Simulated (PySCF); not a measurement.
Isomers C$_{9}$H$_{9}$N$_{3}$:

A. `InChI=1S/C9H9N3/c1-8-4-2-3-5-9(8)12-7-10-6-11-12/h2-7H,1H3`
B. `C1=NN(C2=CC=C(C)C=C2)C=N1`
C. `C=Cn1nnc2cccc(C)c21`
D. SMILES c1cccc(-n2ncc(C)n2)c1

Spectrum 1. ¹³C{¹H} NMR (computed): δ 150.3 (C), 143.7 (C), 139.7 (CH), 134.5 (CH), 132.3 (CH), 123.4 (CH), 13.3 (CH3).

Spectrum 2. ¹³C{¹H} NMR (computed): δ 156.2 (CH), 143.0 (CH), 142.5 (C), 139.7 (C), 135.4 (CH), 122.4 (CH), 23.6 (CH3).

Spectrum 3. ¹³C{¹H} NMR (computed): δ 156.3 (CH), 147.6 (CH), 141.1 (C), 139.8 (C), 137.7 (CH), 133.8 (CH), 131.9 (CH), 127.1 (CH), 24.7 (CH3).

Spectrum 4. ¹³C{¹H} NMR (computed): δ 152.1 (C), 137.0 (C), 134.6 (CH), 134.1 (CH), 128.7 (CH), 125.5 (CH), 124.6 (C), 108.4 (CH2), 21.8 (CH3).

[PySCF: NMR shieldings at PBE0/pcSseg-1/GIAO; GFN2-xTB structure; one conformer; rapidly exchanging positions averaged; no relativistic terms; in vacuum]

δ = σ(ref) − σ, references computed at the same level: ¹³C (186.93 ppm) vs TMS. Shifts are as computed. Against solution values, carbons near 30 ppm lie about +3 ppm off and those near 130 ppm about +5 ppm. Of 1211 compounds with measured shifts, 218 miss one by over three times the rms of a fit or turn the order of signals round; such compounds aren't used in these exercises.

Which spectrum belongs to which compound?

Results:

1–D, 2–B, 3–A, 4–C.

- Spectrum 1 (D): 7 ¹³C signals; δC 143.7 is an aromatic carbon bearing nitrogen; δC 134.5 is an aromatic CH.
- Spectrum 2 (B): 7 ¹³C signals; δC 139.7 is an aromatic carbon bearing nitrogen; δC 135.4 is an aromatic CH.
- Spectrum 3 (A): 9 ¹³C signals; δC 141.1 is an aromatic carbon bearing nitrogen; δC 137.7 is an aromatic CH.
- Spectrum 4 (C): 9 ¹³C signals; δC 134.6 is an alkene CH; δC 134.1 is an aromatic CH.

Run times: 4 timed runs behind this (PBE0/pcSseg-1 NMR shielding; inputs of 21 atoms) took 47 s to 2.5 min of wall time each, on one thread of Arm Neoverse N1 or Arm Neoverse V2 (where recorded). Some hosts were shared, so the times are rough.
